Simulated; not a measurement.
Z-matrix (Å, degrees):
```
W
O 1 1.890
N 1 1.753 2 113.6
N 1 1.753 2 112.7 3 128.5
C 1 2.132 2 110.9 3 -116.0
C 1 3.089 2 17.2 3 122.8
C 3 1.416 1 165.1 2 114.5
C 4 1.418 1 158.7 2 -128.3
H 5 1.094 1 109.9 2 -59.9
H 5 1.094 1 109.6 2 60.0
H 5 1.092 1 111.8 2 179.9
H 6 1.094 1 126.0 2 48.8
H 6 1.095 1 112.9 2 -88.0
H 6 1.095 1 89.3 2 161.7
H 7 1.096 3 112.0 1 13.8
H 7 1.096 3 110.1 1 133.5
H 7 1.096 3 111.3 1 -107.5
H 8 1.096 4 110.2 1 -121.8
H 8 1.096 4 110.9 1 119.4
H 8 1.096 4 112.0 1 -1.6
```

Total charge 0; spin multiplicity 1. W takes the def2 core potential.

Task: List the B3LYP/def2-TZVPP orbital energies in eV. (Best estimate.)

Result: Computed: Occupied: -520.67, -389.06, -388.87, -278.16, -277.47, -277.39, -276.00, -81.41, -44.83, -44.76, -44.38, -27.23, -22.77, -22.57, -18.51, -18.22, -17.13, -16.86, -13.16, -12.51, -12.45, -11.97, -11.88, -11.77, -11.74, -11.66, -11.27, -10.75, -10.71, -8.81, -8.78, -8.26, -7.52, -7.30, -6.68, -6.36. Lowest empty: -0.84, -0.09, -0.01, 0.57, 0.87, 0.95, 1.62, 1.69.

B3LYP here is the variant with VWN-RPA as its local correlation; programs differ in this.
